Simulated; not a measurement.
Isoelectronic series with 54 electrons, all held in the configuration [Xe], which need not be the ground one along the series. All-electron calculation, scalar-relativistic Kohn-Sham, r2SCAN, spin-polarised, spherical densities, finite nucleus; meta-GGA in the generalised Kohn-Sham scheme; Fermi nuclear charge, rms radius of each element as measured or else 0.836 A^(1/3) + 0.57 fm. Program: a radial shooting solver on a logarithmic mesh with Libxc functionals. Total energies (hartree) and mean radii <r> (bohr):

ion    E (hartree)      5p      5s      4d      4p
Xe     -7448.02891   2.303   1.878  0.8770  0.7653
La3+    -8492.6746   1.755   1.549  0.7675  0.6930
Nd6+    -9616.4719   1.464   1.331  0.6839  0.6326
Eu9+   -10820.6893   1.270   1.172  0.6177  0.5815
Dy12+  -12106.9682   1.127   1.050  0.5638  0.5377
Tm15+  -13477.1754   1.016  0.9524  0.5189  0.4999
Hf18+  -14933.2828  0.9258  0.8717  0.4808  0.4669
Re21+  -16477.7264  0.8514  0.8036  0.4480  0.4378
Pt24+  -18113.0112  0.7885  0.7452  0.4195  0.4119
Tl27+  -19842.0592  0.7344  0.6944  0.3945  0.3888
Po30+  -21668.0143  0.6873  0.6497  0.3723  0.3680
Fr33+  -23594.3958  0.6459  0.6099  0.3524  0.3491
Th36+  -25625.4394  0.6091  0.5743  0.3345  0.3320
Np39+  -27766.2297  0.5762  0.5420  0.3184  0.3163
Cm42+  -30020.9538  0.5466  0.5127  0.3037  0.3020
Es45+  -32396.1852  0.5197  0.4859  0.2902  0.2887
No48+  -34898.3423  0.4952  0.4612  0.2779  0.2765
Db51+  -37535.0267  0.4728  0.4383  0.2666  0.2651
Hs54+  -40316.2727  0.4521  0.4170  0.2561  0.2545

Run times: 19 timed runs behind this took 0.16 to 0.24 s of wall time each (median 0.2 s), on one thread (processor not recorded).
